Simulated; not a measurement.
Reactions of CH₇AsSi, SMILES `[SiH3]C[AsH2]`.

Isolated molecules relaxed with PBE0-D4/def2-TZVP; ΔE leaves out vibrations. CCSD(T)/CBS is the MP2 limit (def2-TZVPP, def2-QZVPP) plus CCSD(T) − MP2 in def2-TZVPP, frozen cores. This one scheme is used for every species, atoms too. Open shells (•) are unrestricted, without spin–orbit coupling. Spin–orbit coupling would lower the free atoms: a little for C, Si. Bonds to As, Ge are less sure, by a few kJ/mol each and by 10 to 20 or more in all where they break to atoms, as the def2 sets lack core-valence functions. Scalar relativity is left out up to krypton. One conformer a species, not always the lowest.

(1) Order these by ΔE at CCSD(T)/CBS, lowest first. (An estimate is asked.)
A. `[SiH3]C[AsH2]` + `OBN[SiH3]` → `[SiH3]N[AsH2]` + `OBC[SiH3]`
B. `[SiH3]C[AsH2]` + H₂ → arsine + `C[SiH3]`
C. `[SiH3]C[AsH2]` + `CC[BH][AlH][CH3]` → `C[SiH2]C[AsH2]` + `CC[BH][AlH2]`
D. `[SiH3]C[AsH2]` + `N=[C](O)[GeH3]` → `N=[C]([SiH3])[GeH3]` + `OC[AsH2]`
E. `[SiH3]C[AsH2]` → As• + C• + 7 H• + Si•
F. `[SiH3]C[AsH2]` → `C[AsH][SiH3]`

Largest T1 diagnostic: 0.014, for `N=[C](O)[GeH3]`.

## Answers

(1) B (-0.49 eV), F (-0.27 eV), C (-0.04 eV), A (+1.09 eV), D (+1.18 eV), E (+31.63 eV).

Wall-clock times of runs on species here (2 to 15 atoms): PBE0-D4/def2-TZVPP single point (14 runs), 0.05 to 5.5 s each; CCSD(T)/def2-TZVPP single point (14 runs), 0.1 s to 19 min each. They ran on 2 to 4 threads of various Arm Neoverse and Intel Xeon processors (where recorded). Some hosts were shared with other jobs. The program was a development build.
